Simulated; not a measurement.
Species: Lr0.125+. Configuration: [Rn] 5f14 7s2 7p(1/2: 0.875, 3/2: 0) (fractional occupations, a model configuration).

Method: Dirac Kohn-Sham, PBE, spin-unpolarised, spherical densities, point nucleus; computed with a radial shooting solver on a logarithmic mesh with Libxc functionals.

Energy parts (eV):
total: -1028195.52
kinetic: 1367495.11
electron-nucleus: -2755717.33
Hartree: 376227.46
exchange-correlation: -16200.76

Orbitals (lengths in bohr, moments of r in powers of bohr; r(90%) holds 90 % of the orbital's charge):
| orbital | occ. | eigenvalue (eV) | <r^4> | r(90%) | <r> |
|---|---|---|---|---|---|
| 1s1/2 | 2 | -153850.3 | 1.034e-07 | 0.0214 | 0.01138 |
| 2s1/2 | 2 | -30055.13 | 0.00001317 | 0.0750 | 0.04689 |
| 2p1/2 | 2 | -29055.72 | 7.258e-06 | 0.0643 | 0.03730 |
| 2p3/2 | 4 | -22209.41 | 0.00001721 | 0.0801 | 0.04918 |
| 3s1/2 | 2 | -7847.789 | 0.0004695 | 0.183 | 0.1231 |
| 3p1/2 | 2 | -7399.082 | 0.0003903 | 0.175 | 0.1149 |
| 3p3/2 | 4 | -5775.136 | 0.0007290 | 0.204 | 0.1361 |
| 3d3/2 | 4 | -5108.729 | 0.0004476 | 0.181 | 0.1165 |
| 3d5/2 | 6 | -4805.304 | 0.0005295 | 0.189 | 0.1225 |
| 4s1/2 | 2 | -2126.417 | 0.009048 | 0.380 | 0.2651 |
| 4p1/2 | 2 | -1918.858 | 0.008975 | 0.380 | 0.2619 |
| 4p3/2 | 4 | -1472.173 | 0.01552 | 0.435 | 0.3018 |
| 4d3/2 | 4 | -1156.669 | 0.01527 | 0.435 | 0.2947 |
| 4d5/2 | 6 | -1079.089 | 0.01758 | 0.451 | 0.3059 |
| 4f5/2 | 6 | -663.3853 | 0.01575 | 0.440 | 0.2873 |
| 4f7/2 | 8 | -641.4594 | 0.01683 | 0.447 | 0.2926 |
| 5s1/2 | 2 | -499.0872 | 0.1432 | 0.754 | 0.5351 |
| 5p1/2 | 2 | -412.3771 | 0.1639 | 0.781 | 0.5499 |
| 5p3/2 | 4 | -293.7772 | 0.2881 | 0.899 | 0.6331 |
| 5d3/2 | 4 | -169.9890 | 0.4303 | 0.996 | 0.6869 |
| 5d5/2 | 6 | -152.6912 | 0.5063 | 1.04 | 0.7148 |
| 6s1/2 | 2 | -73.0872 | 3.421 | 1.67 | 1.173 |
| 6p1/2 | 2 | -46.8070 | 5.458 | 1.88 | 1.301 |
| 6p3/2 | 4 | -28.3024 | 12.48 | 2.31 | 1.586 |
| 5f5/2 | 6 | -15.4560 | 2.867 | 1.55 | 0.9761 |
| 5f7/2 | 8 | -12.8052 | 3.480 | 1.61 | 1.011 |
| 7s1/2 | 2 | -6.7203 | 249.8 | 4.91 | 3.341 |
| 7p1/2 | 0.875 | -2.9310 | 829.8 | 6.63 | 4.403 |
| 7p3/2 | 0 | -1.8479 | 2001 | 8.27 | 5.486 |

The highest occupied level is 7p1/2 at -2.931 eV. Summed over all electrons, <r^2> = 92.27 bohr^2, which gives a Langevin (diamagnetic) susceptibility term of -73.1 x 10^-6 cm^3/mol.

Time and hardware: the run behind this needed 0.27 s on one thread (processor not recorded).
